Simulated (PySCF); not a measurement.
# Ionisation energy of Po by level of theory

Po [Xe] 4f14 5d10 6s2 6p4 (3P) → Po⁺ [Xe] 4f14 5d10 6s2 6p3 (4S), as a difference of total energies. Calculation: PySCF 2.14, in aug-cc-pwCVTZ-DK3 with one added diffuse shell each of s, d, f type (12s10p9d6f1g, 138 functions); the spin-free X2C one-electron Hamiltonian (Gaussian nucleus). Correlated levels: valence: [Xe] 4f14 5d10 frozen; valence and next inner shell: [Kr] 4d10 4f14 frozen. The calculations carry no spin-orbit coupling.

| method | ionisation energy (eV) |
| --- | --- |
| UHF | 7.280 |
| LDA | 8.633 |
| PBE | 8.327 |
| PBE0 | 8.306 |
| r2SCAN | 8.269 |
| MP2 (valence) | 7.935 |
| SCS-MP2 (valence) | 7.998 |
| MP2 (valence and next inner shell) | 8.098 |
| SCS-MP2 (valence and next inner shell) | 8.097 |

Q: How much does correlation contribute at MP2 (valence and next inner shell)?

A: 8.098 − (7.280) = 0.818 eV, measured against UHF.

Spin-orbit coupling is strong in these open shells (close to jj coupling). The scalar numbers leave it out and a first-order estimate fails, so it can dominate the gap to the real levels.

For comparison: 8.418 eV (measured; NIST Atomic Spectra Database, ionization energies).
